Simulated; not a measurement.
Program: an electronic-structure code. Geometries: PBE0-D4/def2-TZVP. ΔE: electronic, gas phase. CBS: MP2 limit from def2 TZ/QZ plus the TZ coupled-cluster correction, frozen cores. DFT in def2-TZVPP. B3LYP here is the variant with VWN-RPA as its local correlation; programs differ in this. def2 core potentials past Kr. For Br, Te outer-core shells are correlated without core-valence functions, which leaves a few kJ/mol of doubt a bond. Scalar relativity is left out up to krypton. Each species was taken in one conformer, which may not be the lowest.

Reaction (ligand exchange at the Al–Br bond): `[SiH3][CH2][AlH][Br]` + H₂Te → `[SiH3][CH2][AlH][TeH]` + HBr

```json
{"level": "PBE-D4", "ΔE (kJ/mol)": "37.6"}
{"level": "r2SCAN-D4", "ΔE (kJ/mol)": "45.3"}
{"level": "PBE0-D4", "ΔE (kJ/mol)": "40.2"}
{"level": "ωB97X-V", "ΔE (kJ/mol)": "48.3"}
{"level": "B2PLYP", "ΔE (kJ/mol)": "48.0"}
{"level": "B3LYP", "ΔE (kJ/mol)": "50.6"}
{"level": "SCS-MP2/def2-QZVPP", "ΔE (kJ/mol)": "44.3"}
{"level": "MP2/CBS(def2)", "ΔE (kJ/mol)": "39.5"}
```

What does CCSD(T)/CBS give? (Estimate.)

The calculation gave: +42.3 kJ/mol. The listed levels differ from it by -4.7, 3.0, -2.1, 6.0, 5.7, 8.3, 2.0, -2.8 kJ/mol.

Largest T1 diagnostic among the species: 0.011.

In def2-TZVPP, CCSD(T) changes the Hartree–Fock value by −15.2 kJ/mol (the triples alone add −2.9 kJ/mol) and MP2 changes it by −18.0 kJ/mol. The D4 term adds −5.2 kJ/mol with B3LYP and −3.0 kJ/mol with PBE0; it sums over pairs of atoms, weighted by their polarisabilities, and B3LYP, whose exchange is more repulsive, gets the larger term.

CCSD(T)/CBS has its own doubt, a few kJ/mol and more with outer-core shells, so smaller differences from it don't rank the levels.

Wall-clock times of runs on species here (2 to 11 atoms): PBE-D4/def2-TZVPP single point (4 runs), 0.3 to 3.1 s each; r2SCAN-D4/def2-TZVPP single point (4 runs), 0.6 to 6 s each; wB97X-V/def2-TZVPP single point (4 runs), 0.75 to 11 s each; CCSD(T)/def2-TZVPP single point (4 runs), 0.75 s to 3.9 min each. They ran on 2 to 4 threads of AMD EPYC 7R13 or Arm Neoverse V1 (where recorded). Some hosts were shared, and the program was a development build.
